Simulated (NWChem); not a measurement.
# CH2FNO2Si; SMILES F[Si@]1(O)N=CO1

```xyz
8

O      1.2864     1.3075     0.0651
Si     0.0034     0.3237    -0.0645
F     -1.3329     1.2113    -0.1134
N      0.1232    -1.0856    -1.1027
C      0.0021    -1.7190     0.0075
O     -0.1302    -0.9359     1.1213
H      1.1666     2.2098     0.3762
H     -0.0062    -2.8078     0.1672
```
Atoms are numbered in this order, from 1.

Level: PBE0/def2-SVP (NWChem), optimised geometry, unscaled harmonic frequencies. 

Question: List the harmonic frequencies with IR intensities, and the thermochemistry.

Answer: 
| frequency (cm⁻¹) | IR intensity (km/mol) |
|---|---|
| 165 | 43.5 |
| 194 | 11.7 |
| 242 | 50.2 |
| 300 | 46.3 |
| 332 | 34.3 |
| 490 | 35.3 |
| 587 | 54.9 |
| 640 | 25.2 |
| 753 | 160.6 |
| 938 | 76.5 |
| 995 | 180.9 |
| 1009 | 7.9 |
| 1042 | 280.4 |
| 1150 | 162.1 |
| 1301 | 11.8 |
| 1636 | 180.9 |
| 3176 | 10.2 |
| 3940 | 179.2 |

```json
{
  "zero_point_energy": "27.0 kcal/mol",
  "thermal correction to the enthalpy at 298.15 K (with zero-point energy)": "31.4 kcal/mol",
  "heat capacity Cv": "20.7 cal/(mol K)",
  "entropy at 298.15 K and 1 atm (symmetry number 1)": "77.8 cal/(mol K)",
  "dipole_moment": "1.85 D"
}
```

Rigid rotor and harmonic oscillator.
